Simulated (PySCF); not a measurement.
**Pu (plutonium, neutral): UHF calculation**

Configuration: [Rn] 5f6 7s2, high-spin 7F determinant. Computed with PySCF 2.14 in cc-pVDZ-X2C, with scalar relativity by spin-free X2C-1e.

| Quantity | Value |
| --- | --- |
| Total energy | -29566.192866 hartree |
| One-electron energy | -40121.6153 hartree |
| Hartree (Coulomb) energy | 11053.6243 hartree |
| Exchange energy | -498.2018 hartree |
| ⟨S²⟩ | 12.0130 |
| ⟨L²⟩ | 12.034 |
| Sum of ⟨r⟩ | 58.58 bohr |
| Sum of ⟨r²⟩ | 103.4 bohr² |
| Traceless quadrupole moment −½Σ⟨3z² − r²⟩ along its main axis | 0.140 e·bohr² |
| Langevin diamagnetic susceptibility | -81.9 ×10⁻⁶ cm³/mol |

```json
{"shell": "1s α", "electrons": "1", "mean orbital energy (hartree)": "-4500.48429", "spread (hartree)": "0", "rms radius, mean of both spins (bohr)": "0.0148"}
{"shell": "1s β", "electrons": "1", "mean orbital energy (hartree)": "-4500.48338", "spread (hartree)": "0", "rms radius, mean of both spins (bohr)": "0.0148"}
{"shell": "2s α", "electrons": "1", "mean orbital energy (hartree)": "-854.86051", "spread (hartree)": "0", "rms radius, mean of both spins (bohr)": "0.0599"}
{"shell": "2s β", "electrons": "1", "mean orbital energy (hartree)": "-854.85899", "spread (hartree)": "0", "rms radius, mean of both spins (bohr)": "0.0599"}
{"shell": "2p α", "electrons": "3", "mean orbital energy (hartree)": "-711.70406", "spread (hartree)": "0.00331", "rms radius, mean of both spins (bohr)": "0.0568"}
{"shell": "2p β", "electrons": "3", "mean orbital energy (hartree)": "-711.70255", "spread (hartree)": "0.00363", "rms radius, mean of both spins (bohr)": "0.0568"}
{"shell": "3s α", "electrons": "1", "mean orbital energy (hartree)": "-220.52359", "spread (hartree)": "0", "rms radius, mean of both spins (bohr)": "0.153"}
{"shell": "3s β", "electrons": "1", "mean orbital energy (hartree)": "-220.48455", "spread (hartree)": "0", "rms radius, mean of both spins (bohr)": "0.153"}
{"shell": "3p α", "electrons": "3", "mean orbital energy (hartree)": "-180.32190", "spread (hartree)": "0.00855", "rms radius, mean of both spins (bohr)": "0.158"}
{"shell": "3p β", "electrons": "3", "mean orbital energy (hartree)": "-180.27663", "spread (hartree)": "0.01744", "rms radius, mean of both spins (bohr)": "0.158"}
{"shell": "3d α", "electrons": "5", "mean orbital energy (hartree)": "-143.57854", "spread (hartree)": "0.00336", "rms radius, mean of both spins (bohr)": "0.146"}
{"shell": "3d β", "electrons": "5", "mean orbital energy (hartree)": "-143.52945", "spread (hartree)": "0.01385", "rms radius, mean of both spins (bohr)": "0.146"}
{"shell": "4s α", "electrons": "1", "mean orbital energy (hartree)": "-58.55540", "spread (hartree)": "0", "rms radius, mean of both spins (bohr)": "0.328"}
{"shell": "4s β", "electrons": "1", "mean orbital energy (hartree)": "-58.52916", "spread (hartree)": "0", "rms radius, mean of both spins (bohr)": "0.328"}
{"shell": "4p α", "electrons": "3", "mean orbital energy (hartree)": "-45.16228", "spread (hartree)": "0.02353", "rms radius, mean of both spins (bohr)": "0.353"}
{"shell": "4p β", "electrons": "3", "mean orbital energy (hartree)": "-45.13867", "spread (hartree)": "0.02797", "rms radius, mean of both spins (bohr)": "0.353"}
{"shell": "4d α", "electrons": "5", "mean orbital energy (hartree)": "-31.08322", "spread (hartree)": "0.02100", "rms radius, mean of both spins (bohr)": "0.370"}
{"shell": "4d β", "electrons": "5", "mean orbital energy (hartree)": "-31.05617", "spread (hartree)": "0.02605", "rms radius, mean of both spins (bohr)": "0.370"}
{"shell": "4f α", "electrons": "7", "mean orbital energy (hartree)": "-16.64251", "spread (hartree)": "0.04856", "rms radius, mean of both spins (bohr)": "0.367"}
{"shell": "4f β", "electrons": "7", "mean orbital energy (hartree)": "-16.57764", "spread (hartree)": "0.03202", "rms radius, mean of both spins (bohr)": "0.367"}
{"shell": "5s α", "electrons": "1", "mean orbital energy (hartree)": "-13.65786", "spread (hartree)": "0", "rms radius, mean of both spins (bohr)": "0.681"}
{"shell": "5s β", "electrons": "1", "mean orbital energy (hartree)": "-13.50773", "spread (hartree)": "0", "rms radius, mean of both spins (bohr)": "0.681"}
{"shell": "5p α", "electrons": "3", "mean orbital energy (hartree)": "-9.38765", "spread (hartree)": "0.01845", "rms radius, mean of both spins (bohr)": "0.764"}
{"shell": "5p β", "electrons": "3", "mean orbital energy (hartree)": "-9.17677", "spread (hartree)": "0.06201", "rms radius, mean of both spins (bohr)": "0.764"}
{"shell": "5d α", "electrons": "5", "mean orbital energy (hartree)": "-4.61658", "spread (hartree)": "0.04286", "rms radius, mean of both spins (bohr)": "0.904"}
{"shell": "5d β", "electrons": "5", "mean orbital energy (hartree)": "-4.27919", "spread (hartree)": "0.05666", "rms radius, mean of both spins (bohr)": "0.904"}
{"shell": "6s α", "electrons": "1", "mean orbital energy (hartree)": "-2.25517", "spread (hartree)": "0", "rms radius, mean of both spins (bohr)": "1.53"}
{"shell": "6s β", "electrons": "1", "mean orbital energy (hartree)": "-2.05296", "spread (hartree)": "0", "rms radius, mean of both spins (bohr)": "1.53"}
{"shell": "6p α", "electrons": "3", "mean orbital energy (hartree)": "-1.11225", "spread (hartree)": "0.01099", "rms radius, mean of both spins (bohr)": "1.90"}
{"shell": "6p β", "electrons": "3", "mean orbital energy (hartree)": "-0.95820", "spread (hartree)": "0.04991", "rms radius, mean of both spins (bohr)": "1.90"}
{"shell": "5f α", "electrons": "6", "mean orbital energy (hartree)": "-0.34408", "spread (hartree)": "0.05574", "rms radius, mean of both spins (bohr)": "1.50"}
{"shell": "7s α", "electrons": "1", "mean orbital energy (hartree)": "-0.19226", "spread (hartree)": "0", "rms radius, mean of both spins (bohr)": "4.81"}
{"shell": "7s β", "electrons": "1", "mean orbital energy (hartree)": "-0.18028", "spread (hartree)": "0", "rms radius, mean of both spins (bohr)": "4.81"}
```

Spin-orbit coupling, absent here, splits the open shell strongly.

Densities and radii are taken from the X2C orbitals without a picture-change correction, which distorts them close to the nucleus.

Spin-orbit constants ζ (cm⁻¹) from the X2C one-electron operator on these orbitals: bare nucleus, nucleus screened by l(l+1)(2l+1)/3 electrons, and screened by the Breit-Pauli mean field of the electrons.

| shell | bare | screened nucleus | mean field |
| --- | --- | --- | --- |
| 2p | 20100000 | 19680000 | n/a |
| 3p | 4714000 | 4614000 | n/a |
| 3d | 703400 | 628600 | n/a |
| 4p | 1243000 | 1216000 | n/a |
| 4d | 171400 | 153200 | n/a |
| 4f | 40800 | 28650 | n/a |
| 5p | 286800 | 280700 | n/a |
| 5d | 32220 | 28800 | n/a |
| 5f | 3566 | 2504 | n/a |
| 6p | 46380 | 45390 | n/a |

To first order the Landé constant is A = 417.3 cm⁻¹, so the lowest level has J = 0 and lies 0.621 eV below the centre of the term. This holds in LS coupling only.
